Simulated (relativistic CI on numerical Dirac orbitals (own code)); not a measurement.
# Level scheme of Es58+

Computed by Dirac-Coulomb-Breit CI, KLI orbitals optimised for each configuration, QED by a radiative potential, unscaled Slater integrals (own radial code, finite nucleus).

Configuration list (outside the closed core [Ar] 3d10): 4s2 4p6 4d5, 4s2 4p6 4d4 4f, 4s2 4p5 4d6, 4s2 4p5 4d5 4f, 4s 4p6 4d6, 4s 4p6 4d5 4f, 4s2 4p6 4d4 5s, 4s2 4p6 4d3 4f 5s, 4s2 4p6 4d4 5p, 4s2 4p6 4d4 5d, 4s2 4p5 4d5 5s, 4s2 4p6 4d4 5f, 4p6 4d6 4f, 4s2 4p6 4d3 5s 5p, 4s 4p6 4d4 4f 5s, 4s2 4p6 4d4 5g, 4s2 4p6 4d4 6s, 4p6 4d7, 4p5 4d8, 4p5 4d7 4f, 4s2 4p6 4d3 5s2, 4s2 4p6 4d2 4f 5s2, 4s2 4p5 4d3 4f 5s2, 4s 4p6 4d3 4f 5s2. Double excitations out of closed p, d and f shells are left out; levels of such configurations are missing from the list, as are those of other unlisted configurations, and high levels can miss mixing partners. These lack a partner that the ground configuration has and come out too high: 4s2 4p5 4d5 5s.

The lowest level is 4s2 4p6 4d5 2D_5/2, with 27 % of that term; Hund's rules for 4s2 4p6 4d5 give 6S with J = 5/2, of which the calculation keeps J, while another term leads.

| No. | Configuration | Term | J | E (cm⁻¹) | % | Next component (%) | Landé g | jj configuration (%) |
| --- | --- | --- | --- | --- | --- | --- | --- | --- |
| 1 | 4s2 4p6 4d5 | 2D | 5/2 | 0 | 27 | 22 4P | 1.230 | 4d5/2 (99) |
| 2 | 4s2 4p6 4d5 | 6S | 5/2 | 604323 | 30 | 23 4P | 1.319 | 4d3/2^3 4d5/2^2 (98) |
| 3 | 4s2 4p6 4d5 | 4G | 7/2 | 660398 | 29 | 25 2F | 1.168 | 4d3/2^3 4d5/2^2 (99) |
| 4 | 4s2 4p6 4d5 | 2H | 11/2 | 668068 | 47 | 28 4G | 1.090 | 4d3/2^3 4d5/2^2 (99) |
| 5 | 4s2 4p6 4d5 | 4D | 3/2 | 671851 | 38 | 25 4P | 1.118 | 4d3/2^3 4d5/2^2 (99) |
| 6 | 4s2 4p6 4d5 | 2G | 9/2 | 696105 | 37 | 22 4F | 1.127 | 4d3/2^3 4d5/2^2 (99) |
| 7 | 4s2 4p6 4d5 | 2D | 5/2 | 718857 | 40 | 22 2F | 1.120 | 4d3/2^3 4d5/2^2 (98) |
| 8 | 4s2 4p6 4d5 | 2F | 7/2 | 736609 | 40 | 37 2G | 1.056 | 4d3/2^3 4d5/2^2 (99) |
| 9 | 4s2 4p6 4d5 | 2S | 1/2 | 743342 | 36 | 32 4P | 1.708 | 4d3/2^3 4d5/2^2 (97) |
| 10 | 4s2 4p6 4d5 | 2D | 3/2 | 840059 | 66 | 17 4F | 0.805 | 4d3/2^3 4d5/2^2 (97) |
| 11 | 4s2 4p6 4d5 | 6S | 5/2 | 1259437 | 39 | 25 2D | 1.342 | 4d3/2^2 4d5/2^3 (98) |
| 12 | 4s2 4p6 4d5 | 4D | 7/2 | 1304721 | 52 | 43 4G | 1.208 | 4d3/2^2 4d5/2^3 (99) |
| 13 | 4s2 4p6 4d5 | 4G | 11/2 | 1307254 | 51 | 48 2I | 1.094 | 4d3/2^2 4d5/2^3 (99) |
| 14 | 4s2 4p6 4d5 | 4G | 9/2 | 1317296 | 65 | 34 2G | 1.142 | 4d3/2^2 4d5/2^3 (99) |
| 15 | 4s2 4p6 4d5 | 2I | 13/2 | 1334727 | 99 | 1 4s2 4p5 4d5 4f 2I | 1.068 | 4d3/2^2 4d5/2^3 (99) |
| 16 | 4s2 4p6 4d5 | 4D | 1/2 | 1342631 | 79 | 19 2S | 0.410 | 4d3/2^2 4d5/2^3 (99) |
| 17 | 4s2 4p6 4d5 | 2F | 5/2 | 1355514 | 42 | 33 4D | 1.017 | 4d3/2^2 4d5/2^3 (99) |
| 18 | 4s2 4p6 4d5 | 4P | 3/2 | 1356636 | 54 | 36 4F | 1.158 | 4d3/2^2 4d5/2^3 (99) |
| 19 | 4s2 4p6 4d5 | 2H | 9/2 | 1386925 | 52 | 47 4F | 1.102 | 4d3/2^2 4d5/2^3 (99) |
| 20 | 4s2 4p6 4d5 | 2G | 7/2 | 1395093 | 61 | 36 2F | 0.983 | 4d3/2^2 4d5/2^3 (99) |
| 21 | 4s2 4p6 4d5 | 2D | 3/2 | 1404829 | 81 | 18 4D | 0.866 | 4d3/2^2 4d5/2^3 (97) |
| 22 | 4s2 4p6 4d5 | 4F | 5/2 | 1408477 | 66 | 26 2D | 1.052 | 4d3/2^2 4d5/2^3 (99) |
| 23 | 4s2 4p6 4d5 | 4P | 1/2 | 1442605 | 51 | 44 2P | 1.739 | 4d3/2^2 4d5/2^3 (96) |
| 24 | 4s2 4p6 4d5 | 2G | 7/2 | 1444165 | 49 | 31 2F | 1.027 | 4d3/2^2 4d5/2^3 (99) |
| 25 | 4s2 4p6 4d5 | 2G | 9/2 | 1484838 | 81 | 10 2H | 1.101 | 4d3/2^2 4d5/2^3 (99) |
| 26 | 4s2 4p6 4d5 | 2P | 3/2 | 1557980 | 74 | 23 2D | 1.178 | 4d3/2^2 4d5/2^3 (99) |
| 27 | 4s2 4p6 4d5 | 2D | 5/2 | 1585722 | 82 | 9 2F | 1.177 | 4d3/2^2 4d5/2^3 (98) |
| 28 | 4s2 4p6 4d5 | 4P | 5/2 | 1976666 | 33 | 25 2F | 1.263 | 4d3/2 4d5/2^4 (98) |
| 29 | 4s2 4p6 4d5 | 2F | 7/2 | 2025048 | 28 | 26 4F | 1.180 | 4d3/2 4d5/2^4 (99) |
| 30 | 4s2 4p6 4d5 | 2H | 11/2 | 2033462 | 53 | 26 2I | 1.075 | 4d3/2 4d5/2^4 (99) |

Energies count from the lowest computed level. Filled j subshells are mostly left out of the jj labels.

The mean weight of the leading LS term, summed over parents, in these 30 levels is 53 %, and that of the leading jj configuration (from the same eigenvectors) 99 %, so jj coupling describes them better and the LS labels are nominal.

At this charge energies of transitions that change n are usually good to better than 1 %, and those within a shell (Δn = 0) to a few per cent.

LS names give the leading component of a level, which can be under half, so a name can repeat, a term be missing and a line seem to break the LS rules.

Cost: the calculation behind this took 19 s of wall time on one thread of Intel Xeon Platinum 8259CL (Skylake/Cascade Lake). The host was shared with other jobs, which can slow a run.
